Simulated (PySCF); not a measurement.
Job file and geometry (Å, from GFN2-xTB) of an NMR shielding run on SMILES CCC1=C(Cl)[SiH2]C=CC=C1, C8H11ClSi, GIAO PBE0/pcSseg-1 NMR shielding, non-relativistic, gas phase (PySCF); density fitting, a coarse starting grid and PySCF grid level 2 are the driver's defaults:

```
$ OMP_NUM_THREADS=1 python probes_run.py task.json out

{"job": {"kind": "nmr", "xc": "PBE0", "basis": "pcSseg-1"}, "charge": 0, "multiplicity": 1}
C      2.515916    -0.509021    -0.968895
C      2.109847    -0.208913     0.474599
C      0.622530     0.027674     0.563936
C      0.080726     1.246905     0.713138
Cl     1.102909     2.654379     0.734886
Si    -1.762395     1.603771     0.893815
C     -2.474912     0.724898    -0.595208
C     -2.200003    -0.554733    -0.873963
C     -1.336200    -1.436358    -0.131992
C     -0.167436    -1.184326     0.486728
H      1.994187    -1.389744    -1.338256
H      2.265408     0.331807    -1.611727
H      3.586999    -0.687246    -1.031798
H      2.652941     0.667419     0.828300
H      2.379672    -1.056567     1.109740
H     -1.994554     3.045960     0.832525
H     -2.251742     1.038714     2.158047
H     -3.136733     1.258271    -1.265084
H     -2.694182    -1.032981    -1.715213
H     -1.647168    -2.475731    -0.163089
H      0.345271    -2.047235     0.899040
```

Problem. Write the output of this run.

Solution. 
```
coarse grid: 18760 points
cycle   1  E = -1060.2906048245  dE =  1.351e+00  |g| = 4.260e-01  |ddm| = 4.446e+00
cycle   2  E = -1060.2810162640  dE =  9.589e-03  |g| = 4.730e-01  |ddm| = 8.822e-01
cycle   3  E = -1060.3379781436  dE = -5.696e-02  |g| = 9.668e-02  |ddm| = 5.337e-01
cycle   4  E = -1060.3401271861  dE = -2.149e-03  |g| = 4.400e-02  |ddm| = 1.518e-01
cycle   5  E = -1060.3405782495  dE = -4.511e-04  |g| = 1.280e-02  |ddm| = 5.332e-02
cycle   6  E = -1060.3406165704  dE = -3.832e-05  |g| = 4.534e-03  |ddm| = 1.806e-02
cycle   7  E = -1060.3406217430  dE = -5.173e-06  |g| = 1.473e-03  |ddm| = 5.696e-03
final grid: 172432 points
cycle   8  E = -1060.4001936399  dE = -4.218e-05  |g| = 9.321e-03  |ddm| = 4.177e-02
cycle   9  E = -1060.4001773067  dE =  1.633e-05  |g| = 1.192e-02  |ddm| = 2.409e-02
cycle  10  E = -1060.4002157691  dE = -3.846e-05  |g| = 2.111e-03  |ddm| = 1.588e-02
cycle  11  E = -1060.4002168529  dE = -1.084e-06  |g| = 5.716e-04  |ddm| = 2.636e-03
cycle  12  E = -1060.4002169324  dE = -7.951e-08  |g| = 1.461e-04  |ddm| = 6.742e-04
cycle  13  E = -1060.4002169372  dE = -4.781e-09  |g| = 4.774e-05  |ddm| = 2.019e-04
cycle  14  E = -1060.4002169377  dE = -5.211e-10  |g| = 1.634e-05  |ddm| = 6.843e-05
converged SCF energy = -1060.4002169377

GIAO shielding tensors (ppm)
atom      isotropic    diamagn.    paramagn.     s11        s22        s33       span
  0 C      170.643     246.914     -76.271    158.722    166.576    186.632     27.909
  1 C      153.281     246.534     -93.253    136.451    152.975    170.417     33.966
  2 C       30.222     259.654    -229.432    -80.838     24.512    146.991    227.829
  3 C       55.829     256.234    -200.406     -2.330     41.750    128.066    130.396
  4 Cl     693.163    1148.447    -455.284    463.101    696.036    920.351    457.249
  5 Si     400.178     881.614    -481.436    357.550    414.234    428.750     71.200
  6 C       57.990     261.803    -203.813    -25.580     26.067    173.482    199.063
  7 C       36.796     254.296    -217.500    -83.092     35.968    157.512    240.604
  8 C       46.260     256.860    -210.601    -66.893     49.681    155.991    222.884
  9 C       46.466     256.249    -209.784    -57.224     51.577    145.045    202.269
 10 H       30.738      30.743      -0.005     25.726     30.723     35.766     10.040
 11 H       30.897      30.404       0.493     26.468     30.483     35.741      9.272
 12 H       30.623      27.690       2.933     26.062     27.132     38.675     12.613
 13 H       28.294      31.732      -3.439     23.267     29.372     32.242      8.975
 14 H       29.743      30.683      -0.939     26.020     27.648     35.563      9.543
 15 H       26.850      29.345      -2.494     22.619     26.358     31.574      8.955
 16 H       27.321      28.810      -1.489     24.268     24.486     33.210      8.942
 17 H       25.829      29.372      -3.544     22.553     26.935     27.998      5.445
 18 H       24.402      29.459      -5.056     21.804     23.934     27.469      5.664
 19 H       24.868      30.733      -5.864     21.869     24.825     27.910      6.041
 20 H       25.064      33.165      -8.101     22.189     24.122     28.883      6.694
```

Problem. Turn these shieldings into chemical shifts. References, each an isolated molecule treated in the same way: 13C (σref 186.93) and 29Si (σref 349.16) and 1H (σref 31.72) vs TMS; 35Cl (σref 949.78) against HCl.

Solution. Averaging equivalent atoms: C 2: 156.7; C 7: 150.1; C 8: 140.7; C 9: 140.5; C 3: 131.1; C 6: 128.9; C 1: 33.6; C 0: 16.3; Cl 4: 257; Si 5: -51.0; H 18: 7.31; H 19: 6.85; H 20: 6.65; H 17: 5.89; H 15/16: 4.63; H 13/14: 2.70; H 10/11/12: 0.96 ppm. 

Size and cost of the density-fitted run: 239 basis functions, 2.4 min wall time on 1 thread of an Intel Xeon, shared host; peak memory 1.1 GiB.
